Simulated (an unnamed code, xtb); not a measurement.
One start relaxed at several levels (xtb for GFN2-xTB, else the unnamed code in def2-TZVP with def2 ECPs; the unnamed code runs restricted): [TaCl4]+ (intended: SMILES [Cl][Ta+]([Cl])([Cl])[Cl]), every atom displaced at random, sigma 0.10 A.

```xyz
5

Ta    -0.1509    -0.0317    -0.0856
Cl     0.2468     0.4117    -2.1727
Cl     0.2164     1.8583     1.2708
Cl    -1.8893    -0.9835     0.5094
Cl     1.5770    -1.2550     0.4781
```
Charge +1, spin multiplicity 1.

Bonds are judged by distance (1.2 times the sum of covalent radii, 1.32 for bridging hydrogen, 1.5 where pieces are held stiffly; atoms across a flat four-ring of two O, N, S or halogen bridges, and doubly bridged s-block atoms, are not joined).

```
level     first stationary point  lowering from it (kcal/mol)  final structure  point group  Cl–Ta bonds (Å)  lowest mode (cm⁻¹)  rough cost (core-s, shared machine)
--------  ----------------------  ---------------------------  ---------------  -----------  ---------------  ------------------  -----------------------------------
GFN2-xTB                 minimum                          0.0       same bonds           Td            2.186                  96                                    -
PBE                      minimum                          0.0       same bonds           Td            2.225                 116                                  200
PBE0                     minimum                          0.0       same bonds           Td            2.209                 120                                  400
```

Spin–orbit coupling is left out, which matters for heavy atoms.
